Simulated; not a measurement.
All-electron atom: Pd I in [Kr] 4d10. Method: Dirac Kohn-Sham, LDA (Slater exchange, Perdew-Wang correlation), spin-unpolarised, spherical densities, finite nucleus; Fermi nuclear charge, rms radius 4.5318 fm; computed with a radial shooting solver on a logarithmic mesh with Libxc functionals.

Normalised radial functions P(r) = r R(r) (large component), r in bohr:

r,3d3/2,3d5/2,4p1/2
0.003265,0.0001,0.0001,0.0086
0.003832,0.0002,0.0001,0.0109
0.004461,0.0003,0.0002,0.0138
0.005235,0.0005,0.0004,0.0177
0.006094,0.0007,0.0005,0.0224
0.007152,0.0011,0.0009,0.0288
0.008326,0.0016,0.0013,0.0365
0.00977,0.0025,0.0021,0.0468
0.01147,0.0039,0.0033,0.0599
0.01335,0.0058,0.0051,0.0755
0.01566,0.0089,0.0079,0.0957
0.01824,0.0133,0.0119,0.1192
0.0214,0.0202,0.0184,0.1486
0.02491,0.0299,0.0275,0.1814
0.02924,0.0449,0.0416,0.2206
0.03431,0.0666,0.0623,0.2634
0.03994,0.0961,0.0906,0.3053
0.04687,0.1396,0.1326,0.3470
0.05456,0.1964,0.1876,0.3792
0.06403,0.2768,0.2659,0.3981
0.07454,0.3767,0.3636,0.3936
0.08748,0.5099,0.4945,0.3561
0.1027,0.6731,0.6556,0.2769
0.1195,0.8535,0.8344,0.1596
0.1402,1.0620,1.0422,-0.0045
0.1633,1.2640,1.2447,-0.1859
0.1916,1.4595,1.4422,-0.3776
0.223,1.6048,1.5909,-0.5268
0.2617,1.6889,1.6800,-0.6086
0.3072,1.6819,1.6788,-0.5773
0.3576,1.5833,1.5858,-0.4256
0.4196,1.3913,1.3988,-0.1466
0.4885,1.1480,1.1587,0.1951
0.5733,0.8640,0.8759,0.5714
0.6674,0.6044,0.6156,0.8755
0.7832,0.3741,0.3830,1.0770
0.9191,0.2052,0.2114,1.1254
1.07,0.1023,0.1061,1.0389
1.256,0.0424,0.0443,0.8522
1.462,0.0156,0.0165,0.6375
1.715,0.0045,0.0048,0.4223
1.997,0.0011,0.0012,0.2574
2.343,0.0002,0.0002,0.1359
2.75,0.0000,0.0000,0.0629
3.201,0.0000,0.0000,0.0263
3.757,0.0000,0.0000,0.0089
4.374,0.0000,0.0000,0.0026
5.133,0.0000,0.0000,0.0006
5.975,0.0000,0.0000,0.0001
7.012,0.0000,0.0000,0.0000
8.229,0.0000,0.0000,0.0000
9.579,0.0000,0.0000,0.0000
11.24,0.0000,0.0000,0.0000
13.09,0.0000,0.0000,0.0000
15.36,0.0000,0.0000,0.0000
17.88,0.0000,0.0000,0.0000
20.98,0.0000,0.0000,0.0000

3d3/2: eigenvalue -328.98 eV, 0 radial nodes, <r> = 0.356 bohr, 90 % of the charge inside 0.565 bohr. 3d5/2: eigenvalue -323.44 eV, 0 radial nodes, <r> = 0.359 bohr, 90 % of the charge inside 0.570 bohr. 4p1/2: eigenvalue -54.435 eV, 2 radial nodes at r = 0.140, 0.449 bohr, <r> = 1.02 bohr, 90 % of the charge inside 1.52 bohr.

The calculation behind this took 0.13 s (wall time) on one thread (processor not recorded).
